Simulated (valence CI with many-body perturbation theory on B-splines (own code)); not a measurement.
**Which ion has this spectrum?**

A relativistic CI+MBPT calculation for an atom or ion with 49 electrons gives these levels (cm⁻¹):

| J | Parity | E | g |
| --- | --- | --- | --- |
| 9/2 | odd | 0 | 0.82 |
| 3/2 | odd | 78646 | 0.81 |
| 5/2 | odd | 130458 | 0.81 |
| 11/2 | odd | 292380 | 0.98 |
| 9/2 | odd | 331606 | 0.98 |
| 13/2 | odd | 361589 | 0.99 |
| 5/2 | odd | 363097 | 1.00 |
| 3/2 | odd | 366194 | 1.23 |
| 7/2 | odd | 366511 | 0.98 |
| 15/2 | odd | 396818 | 1.00 |
| 7/2 | odd | 404314 | 1.06 |
| 5/2 | odd | 424709 | 1.07 |
| 1/2 | odd | 425168 | 0.21 |
| 3/2 | odd | 426025 | 1.03 |

The energies are calculated, and their last digits are not significant.

Which is it?
A. Hs59+
B. Mt60+
C. Cn63+
D. Rg62+

B. Mt60+, ground level (4f5/2^3) J=9/2.

Cost: the run behind this took 55 s of wall time on one thread of Intel Xeon at 2.3 GHz. The host was shared with other jobs, which can slow a run.
